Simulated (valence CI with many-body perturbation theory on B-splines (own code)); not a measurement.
Energy levels of Cm⁸³⁺

Level of theory: configuration interaction combined with many-body perturbation theory (CI+MBPT): three valence electrons over a frozen Dirac-Fock core [Ne], radial functions for each j: 11 s, 11 p, 10 d, 8 f, 5 g, 2 h, with the one-electron correlation potential Σ1 (screened to all orders), the two-electron term Σ2, the three-electron term Σ3, Breit, model QED; selected single and double excitations, second order for the rest, scaled by the run's own slope (own B-spline code, finite nucleus).

The last digits are not significant, and no measured levels were compared; by estimate large intervals hold to a few tenths of a per cent, small ones and those within an open d or f shell to about a per cent.

Levels 1 to 45 of 157, with energies above the lowest level, (3s^2 3p1/2) J=1/2. "Leading %" is the weight of the configuration and term that name the level; weights of strongly mixed levels are sums over their largest components and can fall short, so below about 35 % the name and the second component can differ from the true leading terms, or belong to a minority configuration. In the jj column 3d3/2^4 stands for four electrons in 3d with j = 3/2. Lifetimes count E1, E2, E3, M1 and M2 decay at the calculated energies, and are blank where another channel may lead or the interval is too uncertain; long ones can be off by a factor of two.

| No. | Configuration | Term | J | E (× 10³ cm⁻¹) | Leading % | Lifetime | Leading jj | Second component |
| --- | --- | --- | --- | --- | --- | --- | --- | --- |
| 1 | 3s²3p | ²P° | 1/2 | 0.00 | 100 |  | 3s^2 3p1/2 (100 %) |  |
| 2 | 3s3p² | ⁴P | 1/2 | 2112.0 | 48 | 12.1 ps | 3s 3p1/2^2 (100 %) | 32 % 3s3p² ²S |
| 3 | 3s²3p | ²P° | 3/2 | 10580 | 99 | 46.7 ps | 3s^2 3p3/2 (99 %) |  |
| 4 | 3s3p² | ⁴P | 3/2 | 12324 | 86 | 4.95 ps | 3s 3p1/2 3p3/2 (98 %) | 11 % 3s3p² ²D |
| 5 | 3s3p² | ²D | 5/2 | 12538 | 64 | 30.6 ps | 3s 3p1/2 3p3/2 (99 %) | 35 % 3s3p² ⁴P |
| 6 | 3s3p² | ²D | 3/2 | 12717 | 37 | 205 fs | 3s 3p1/2 3p3/2 (69 %) | 31 % 3s²3d ²D |
| 7 | 3s3p² | ²P | 1/2 | 12880 | 68 | 29.8 fs | 3s 3p1/2 3p3/2 (100 %) | 32 % 3s3p² ⁴P |
| 8 | 3s²3d | ²D | 3/2 | 13273 | 67 | 21.1 fs | 3s^2 3d3/2 (67 %) | 20 % 3s3p² ²D |
| 9 | 3s3p3d | ⁴F° | 3/2 | 14663 | 62 | 5.42 ps | 3s 3p1/2 3d3/2 (89 %) | 13 % 3s3p3d ²D° |
| 10 | 3p³ | ²P° | 3/2 | 14878 | 31 | 306 fs | 3p1/2^2 3p3/2 (63 %) | 18 % 3p³ ²D° |
| 11 | 3s3p3d | ⁴F° | 5/2 | 14898 | 37 | 17.7 ps | 3s 3p1/2 3d3/2 (100 %) | 37 % 3s3p3d ²F° |
| 12 | 3s3p3d | ⁴D° | 1/2 | 15220 | 53 | 39.5 fs | 3s 3p1/2 3d3/2 (100 %) | 41 % 3s3p3d ²P° |
| 13 | 3s²3d | ²D | 5/2 | 15305 | 99 | 875 fs | 3s^2 3d5/2 (99 %) |  |
| 14 | 3s3p3d | ⁴D° | 3/2 | 15364 | 23 | 21.7 fs | 3s 3p1/2 3d3/2 (75 %) | 21 % 3s3p3d ²P° |
| 15 | 3s3p3d | ⁴P° | 5/2 | 17091 | 38 | 910 fs | 3s 3p1/2 3d5/2 (100 %) | 32 % 3s3p3d ⁴D° |
| 16 | 3p²3d | ²D | 3/2 | 17215 | 43 | 3.53 ps | 3p1/2^2 3d3/2 (99 %) | 32 % 3p²3d ⁴F |
| 17 | 3s3p3d | ²F° | 7/2 | 17270 | 40 | 1.06 ps | 3s 3p1/2 3d5/2 (100 %) | 37 % 3s3p3d ⁴F° |
| 18 | 3s3p3d | ²F° | 5/2 | 17384 | 50 | 970 fs | 3s 3p1/2 3d5/2 (100 %) | 24 % 3s3p3d ²D° |
| 19 | 3s3p3d | ²P° | 3/2 | 17418 | 39 | 451 fs | 3s 3p1/2 3d5/2 (98 %) | 31 % 3s3p3d ²D° |
| 20 | 3p²3d | ²D | 5/2 | 19600 | 36 | 884 fs | 3p1/2^2 3d5/2 (99 %) | 18 % 3p²3d ⁴D |
| 21 | 3s3p² | ⁴P | 5/2 | 23025 | 64 | 124 fs | 3s 3p3/2^2 (100 %) | 35 % 3s3p² ²D |
| 22 | 3s3p² | ²S | 1/2 | 23454 | 67 | 40.9 fs | 3s 3p3/2^2 (99 %) | 20 % 3s3p² ⁴P |
| 23 | 3s3p² | ²P | 3/2 | 23535 | 58 | 20.1 fs | 3s 3p3/2^2 (99 %) | 32 % 3s3p² ²D |
| 24 | 3p³ | ²D° | 5/2 | 25229 | 48 | 98.4 fs | 3s 3p3/2 3d3/2 (52 %) | 20 % 3s3p3d ⁴D° |
| 25 | 3p³ | ⁴S° | 3/2 | 25342 | 41 | 36.3 fs | 3p1/2 3p3/2^2 (75 %) | 34 % 3p³ ²D° |
| 26 | 3s3p3d | ⁴P° | 1/2 | 25480 | 70 | 47.6 fs | 3s 3p3/2 3d3/2 (84 %) | 16 % 3p³ ²P° |
| 27 | 3s3p3d | ⁴D° | 3/2 | 25499 | 38 | 28.1 fs | 3s 3p3/2 3d3/2 (83 %) | 24 % 3s3p3d ⁴P° |
| 28 | 3p³ | ²P° | 1/2 | 25559 | 59 | 38.8 fs | 3p1/2 3p3/2^2 (59 %) | 15 % 3s3p3d ²P° |
| 29 | 3s3p3d | ²F° | 7/2 | 25565 | 46 | 54.6 fs | 3s 3p3/2 3d3/2 (99 %) | 42 % 3s3p3d ⁴F° |
| 30 | 3p³ | ²D° | 5/2 | 25606 | 33 | 25.7 fs | 3s 3p3/2 3d3/2 (65 %) | 23 % 3s3p3d ⁴F° |
| 31 | 3s3p3d | ²D° | 3/2 | 25921 | 55 | 18.0 fs | 3s 3p3/2 3d3/2 (91 %) | 16 % 3s3p3d ⁴P° |
| 32 | 3s3p3d | ²F° | 5/2 | 26040 | 51 | 15.1 fs | 3s 3p3/2 3d3/2 (82 %) | 17 % 3p³ ²D° |
| 33 | 3s3p3d | ²P° | 1/2 | 26135 | 52 | 14.0 fs | 3s 3p3/2 3d3/2 (75 %) | 24 % 3p³ ²P° |
| 34 | 3s3p3d | ⁴F° | 9/2 | 27440 | 100 | 94.2 ps | 3s 3p3/2 3d5/2 (100 %) |  |
| 35 | 3p²3d | ²F | 5/2 | 27464 | 45 | 84.4 fs | 3p1/2 3p3/2 3d3/2 (87 %) | 33 % 3p²3d ⁴F |
| 36 | 3p²3d | ⁴F | 3/2 | 27568 | 41 | 47.4 fs | 3p1/2 3p3/2 3d3/2 (97 %) | 25 % 3p²3d ⁴D |
| 37 | 3p²3d | ⁴D | 1/2 | 27605 | 80 | 39.8 fs | 3p1/2 3p3/2 3d3/2 (100 %) | 16 % 3p²3d ²P |
| 38 | 3p²3d | ²G | 7/2 | 27663 | 57 | 45.0 fs | 3p1/2 3p3/2 3d3/2 (99 %) | 25 % 3p²3d ²F |
| 39 | 3s3p3d | ²D° | 5/2 | 27687 | 45 | 180 fs | 3s 3p3/2 3d5/2 (99 %) | 39 % 3s3p3d ⁴P° |
| 40 | 3s3p3d | ⁴D° | 7/2 | 27770 | 47 | 442 fs | 3s 3p3/2 3d5/2 (99 %) | 42 % 3s3p3d ²F° |
| 41 | 3s3p3d | ²D° | 3/2 | 27826 | 44 | 223 fs | 3s 3p3/2 3d5/2 (98 %) | 35 % 3s3p3d ²P° |
| 42 | 3s3d² | ⁴F | 3/2 | 27878 | 31 | 28.2 fs | 3p1/2 3p3/2 3d3/2 (53 %) | 19 % 3p²3d ²D |
| 43 | 3p²3d | ²D | 5/2 | 27908 | 25 | 31.3 fs | 3p1/2 3p3/2 3d3/2 (76 %) | 24 % 3p²3d ⁴F |
| 44 | 3p²3d | ²P | 1/2 | 27954 | 27 | 39.2 fs | 3p1/2 3p3/2 3d3/2 (76 %) | 27 % 3p²3d ⁴P |
| 45 | 3s3p3d | ²F° | 7/2 | 28006 | 70 | 32.7 fs | 3s 3p3/2 3d5/2 (100 %) | 18 % 3s3p3d ⁴D° |

The ionisation energy to 3s² ¹S0 of the next ion comes out as 12946 eV (NIST: 12950 ± 190 eV (theoretical)). All 157 levels together are meant to be complete up to 51744 × 10³ cm⁻¹.

The run behind this took 1.7 min on one thread of Arm Neoverse N1. The host was shared with other jobs.
